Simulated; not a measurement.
Candidate structures and what became of them. SiO(OH)2. Multiplicity 1 throughout.

Each start was first relaxed at a cheaper level, as named. Atoms are numbered as in the pre-relaxed start A:

```xyz
6

Si     0.2625     0.0000     0.0436
O      1.7729     0.0000     0.2950
O     -0.7377     1.2810    -0.1229
H     -0.2801     2.1356    -0.0464
O     -0.7377    -1.2810    -0.1229
H     -0.2801    -2.1356    -0.0464
```
Charge 0, spin multiplicity 1.

Method: frozen-core MP2/def2-TZVP, restricted as run.

```tsv
	start	first stationary point	final structure	point group	ΔE (kcal/mol)
A	trigonal pyramidal; pre-relaxed with PBE/def2-TZVP	minimum	same bonds, planar with angles of 103°, 128° and 128°	C2v	0.0
B	T-shaped; pre-relaxed with PBE/def2-TZVP	minimum	same bonds, trigonal planar; against A: another conformation or arrangement	Cs	1.4
C	trigonal planar; pre-relaxed with PBE/def2-TZVP	minimum	same bonds, planar with angles of 103°, 128° and 128°	C2v	0.0
```

ΔE is the electronic energy of the final structure above the lowest one found. Bonds are judged by distance (1.2 times the sum of covalent radii, 1.32 for bridging hydrogen, 1.5 where pieces are held stiffly; atoms across a flat four-ring of two O, N, S or halogen bridges, and doubly bridged s-block atoms, are not joined). These are local relaxations, not a global search.
